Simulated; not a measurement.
A set of 12 reactions (ligand exchange), with CCSD(T)/CBS values in kJ/mol:

| reaction | ΔE |
| --- | --- |
| `BC([SiH3])Cl` + `O[SiH](F)[SeH]` → `F[SiH]([SeH])O[SiH3]` + `BCCl` | -92.6 |
| `[OH][Ga]([OH])[Br]` + H₂S → `[OH][Ga]([OH])[SH]` + HBr | 35.6 |
| `FB(F)Cl` + `N=C=O` → `O=C=NB(F)F` + HCl | -20.9 |
| `B[SiH](N)P` + `[NH2][ZnH]` → `P[NH][ZnH]` + `B[SiH2]N` | 50.1 |
| `[SiH3][O][Al]([O][SiH3])[O][SiH3]` + `F[SiH2]P` → `F[SiH2]P[SiH3]` + `[OH][Al]([O][SiH3])[O][SiH3]` | 79.4 |
| `ClC[SiH2][GaH2]` + PH₃ → `P[SiH2]CCl` + `[GaH3]` | 7.9 |
| `[SiH3][O][Ge][O][SiH3]` + `[OH][In]([OH])[Cl]` → `[OH][In]([Cl])[O][SiH3]` + `[OH][Ge][O][SiH3]` | -1.7 |
| `[SH][SnH2][Cl]` + CH₃SH → `C[S][SnH2][Cl]` + H₂S | -1.9 |
| `[NH2][Al]([Cl])[CH2][SiH3]` + `N=C(N)[SeH]` → `N=C(N)[Se][SiH3]` + `[CH3][Al]([NH2])[Cl]` | -54.9 |
| `[SiH3][O][Ge][O][SiH3]` + `[NH2][Sn][OH]` → `[NH2][Sn][O][SiH3]` + `[OH][Ge][O][SiH3]` | -12.5 |
| `BN(C)[SiH2]Cl` + `[NH2][GeH2][Cl]` → `Cl[SiH2][NH][GeH2][Cl]` + `BNC` | -20.2 |
| `FB(Cl)O[SiH3]` + HBr → `[SiH3]OB(Cl)Br` + H–F | 56.5 |

Computed with an electronic-structure code on PBE0-D4/def2-TZVP structures; ΔE is electronic, products minus reactants. CCSD(T)/CBS is the MP2 limit (def2-TZVPP, def2-QZVPP) plus CCSD(T) − MP2 in def2-TZVPP, frozen cores. This one scheme is used for every species. DFT in def2-TZVPP. B3LYP here is the variant with VWN-RPA as its local correlation; programs differ in this. Elements past krypton have def2 core potentials. For Br, Ga, Ge, In, Se, Sn outer-core shells are correlated without core-valence functions, which leaves a few kJ/mol of doubt a bond. Scalar relativity is left out up to krypton. Each species was taken in one conformer, which may not be the lowest. Close contacts that the SMILES don't draw, and that count in the energies: Ga···Cl 2.76 Å in `ClC[SiH2][GaH2]`.

Give the mean, mean absolute and largest difference (level minus CCSD(T)/CBS, kJ/mol) for: PBE-D4, r2SCAN-D4, B3LYP-D4, ωB97X-V, ωB97M-V, PBE, r2SCAN, SCS-MP2/def2-TZVPP, CCSD/def2-TZVPP, CCSD(T)/def2-TZVPP, MP2/def2-QZVPP, SCS-MP2/def2-QZVPP, HF/CBS(def2), MP2/CBS(def2). (Best estimate.)

Computed: 
```
             level  mean  mean absolute  largest
            PBE-D4   3.5            7.8     33.9
         r2SCAN-D4   3.2            4.2     20.0
          B3LYP-D4   0.9            3.4     12.4
           ωB97X-V   0.7            3.3     12.5
           ωB97M-V   1.9            2.4     11.6
               PBE   3.9            7.8     30.4
            r2SCAN   3.2            4.3     19.1
SCS-MP2/def2-TZVPP  -0.3            4.4    -16.7
   CCSD/def2-TZVPP   0.6            4.9    -15.6
CCSD(T)/def2-TZVPP   1.3            2.0      7.4
    MP2/def2-QZVPP  -0.5            2.1     -7.2
SCS-MP2/def2-QZVPP  -1.2            3.8    -15.5
      HF/CBS(def2)  -3.8           20.7    -76.9
     MP2/CBS(def2)  -1.0            2.8    -10.7
```

The largest T1 diagnostic in the set is 0.018, for `N=C=O` (customary mark 0.02).

CCSD(T)/CBS is a level of theory with its own doubt, and the functionals carry their triple-zeta basis error, so these figures describe this set and don't rank the functionals.

Wall times of runs on species here (2 to 16 atoms): PBE-D4/def2-TZVPP single point (44 runs), 0.2 to 11 s each on 2 to 8 threads, plus one NVIDIA H100 GPU for 3 of the runs; B3LYP-D4/def2-TZVPP single point (44 runs), 0.25 to 19 s each on 2 to 8 threads, plus one NVIDIA H100 GPU for 3 of the runs; B97M-V/def2-TZVPP single point (39 runs), 0.45 to 19 s each on 2 to 8 threads, plus one NVIDIA H100 GPU for 2 of the runs; CCSD(T)/def2-QZVPP single point (11 runs), 0.75 to 29 s each on 2 to 4 threads, plus one NVIDIA H100 GPU for 3 of the runs; PBE0-D4/def2-TZVP relaxation (44 runs), 0.6 s to 3.7 min each on 2 to 8 threads, plus one NVIDIA H100 GPU for 3 of the runs; PBE0-D4/def2-TZVP vibrational analysis (39 runs), 1.2 s to 5.9 min each on 2 to 8 threads, plus one NVIDIA H100 GPU for 2 of the runs. They ran on various AMD EPYC, Arm Neoverse and Intel Xeon processors (where recorded). Some hosts and some GPUs were shared, and the program was a development build.
